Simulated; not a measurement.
The input (input.yaml):

```yaml
crystal:
  periodic: [false, false, false]
  atoms:
    - { symbol: B, position_ang: [-0.132254, 1.115655, -0.86737] }
    - { symbol: C, position_ang: [0.550629, -0.208723, -1.067487] }
    - { symbol: Si, position_ang: [0.646909, -1.244265, 0.324847] }
    - { symbol: O, position_ang: [-0.184267, -0.587503, 1.7826] }
    - { symbol: H, position_ang: [-0.273171, 1.908968, -1.773715] }
    - { symbol: H, position_ang: [-0.591946, 1.444498, 0.216659] }
    - { symbol: H, position_ang: [0.987745, -0.523932, -2.02036] }
    - { symbol: H, position_ang: [-0.019005, -1.877975, 1.686507] }
    - { symbol: H, position_ang: [-0.98463, -0.026722, 1.718319] }
basis:
  gaussian: { orbitals: def2-SVP }
hamiltonian:
  xc: pbe0
md:
  timestep: 0.5
  n_steps: 200
  ensemble: nve
  temperature: 100.0
  initial_velocities: maxwell_boltzmann
  seed: 8793
```

Command:

```bash
$ dft run input.yaml --threads 2 --pin off --max-ram 3072MiB --backend cpu --events-out ev --progress --plain --runs-dir out
```

Hardware: 2 threads of Intel(R) Xeon(R) Platinum 8488C (Sapphire Rapids) (shared host).

Q: Roughly how long does this run take, and how much memory?

A: 5 min, with a peak of 0.17 GiB, for 201 ionic steps.
